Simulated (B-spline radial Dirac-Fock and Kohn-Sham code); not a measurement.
Level of theory: ΔSCF Dirac-Fock with Breit, self-energy and vacuum polarisation, finite nucleus, configuration average; a radial B-spline solver. Correlation and solid-state effects are left out.

Question: Identify the element and charge state from the binding energies below (tabulated ground configuration; the least bound level is included).

```
level  binding energy (eV)
   L1              23284.2
   L2              22528.0
   M3               7139.6
   M4               6634.6
   M5               6474.2
   N1               4023.2
 N2,3               3715.8
```

Answer: Ac⁵⁸⁺: Z = 89 with 31 electrons, [Ar] 3d10 4s2 4p1.

Question: Identify the element and charge state from the binding energies below (tabulated ground configuration; the least bound level is included).

```
level  binding energy (eV)
   1s              49654.8
2p3/2               8100.2
   3s               2872.6
3p3/2               2548.1
3d3/2               2234.2
   4s               1280.4
   4p               1179.8
```

Answer: Eu³⁰⁺: Z = 63 with 33 electrons, [Ar] 3d10 4s2 4p3. The hydrogen-like estimate √(E/Ry) = 60.4 for the K level lies 2.6 below Z (screening lowers it, relativity raises it); the outermost level, at 1179.8 eV, points to the charge.

Question: An atom or ion in its tabulated ground configuration has these computed binding energies (the last is its least bound level). Which is it?

```tsv
level	binding energy (eV)
3s	1961.6
3d3/2	1404.7
3d5/2	1384.4
4s	719.7
4p1/2	650.1
4p3/2	626.1
4d	515.8
```

Answer: Pr¹⁸⁺: Z = 59 with 41 electrons, [Kr] 4d5.

Question: An atom or ion in its tabulated ground configuration has these computed binding energies (the last is its least bound level). Which is it?

```tsv
level	binding energy (eV)
L1	19436.9
L3	16313.3
M2	6258.0
M3	5685.9
M5	5086.0
N2	2924.9
N3	2739.7
```

Answer: Po⁴⁸⁺: Z = 84 with 36 electrons, [Ar] 3d10 4s2 4p6.

Question: Identify the element and charge state from the binding energies below (tabulated ground configuration; the least bound level is included).

```
level  binding energy (eV)
   2s              21197.6
2p3/2              17403.6
   3s               6754.0
3p1/2               6418.2
3d3/2               5177.7
   4s               2928.2
   4d               2291.5
```

Answer: Ra⁴³⁺: Z = 88 with 45 electrons, [Kr] 4d9.
